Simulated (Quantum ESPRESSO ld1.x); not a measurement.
Pa II, 90 electrons, occupied as [Rn] 5f2 7s2. Calculated with ld1.x of Quantum ESPRESSO 7.5: scalar-relativistic Kohn-Sham, LDA (Slater exchange, Perdew-Wang correlation), spin-polarised, spherical densities, point nucleus; open shells are filled with parallel spins first.

Normalised radial functions P(r) = r R(r), r in bohr:

r	6s down	7s down	5f down
0.003155	0.1162	0.0432	0.0000
0.00431	0.1259	0.0469	0.0000
0.005935	0.1267	0.0472	0.0000
0.008108	0.1117	0.0416	0.0000
0.01117	0.0726	0.0270	0.0002
0.01538	0.0050	0.0018	0.0005
0.02101	-0.0823	-0.0306	0.0014
0.02893	-0.1658	-0.0617	0.0042
0.03952	-0.1895	-0.0705	0.0114
0.05443	-0.0976	-0.0362	0.0297
0.07496	0.1041	0.0389	0.0704
0.1024	0.2635	0.0980	0.1450
0.141	0.1654	0.0610	0.2593
0.1927	-0.1847	-0.0695	0.3710
0.2653	-0.3721	-0.1375	0.3930
0.3654	0.0022	0.0053	0.2209
0.4991	0.5045	0.1882	-0.1365
0.6874	0.3395	0.1065	-0.5524
0.9391	-0.4426	-0.1916	-0.8064
1.293	-0.9734	-0.3008	-0.8170
1.767	-0.8070	-0.0128	-0.6481
2.433	-0.3582	0.4220	-0.4160
3.351	-0.0849	0.6120	-0.2190
4.577	-0.0102	0.4701	-0.0934
6.304	-0.0004	0.2024	-0.0274
8.612	0.0000	0.0463	-0.0050
11.86	0.0000	0.0044	-0.0004

6s down: eigenvalue -52.661 eV, 5 radial nodes at r = 0.0157, 0.0643, 0.165, 0.365, 0.796 bohr, <r> = 1.51 bohr, 90 % of the charge inside 2.14 bohr. 7s down: eigenvalue -9.850 eV, 6 radial nodes at r = 0.0157, 0.0643, 0.165, 0.363, 0.774, 1.78 bohr, <r> = 3.75 bohr, 90 % of the charge inside 5.37 bohr. 5f down (empty): eigenvalue -9.166 eV, 1 radial node at r = 0.449 bohr, <r> = 1.57 bohr, 90 % of the charge inside 2.59 bohr.

Time and hardware: the calculation behind this needed 1.3 s (wall time) on one thread (processor not recorded).
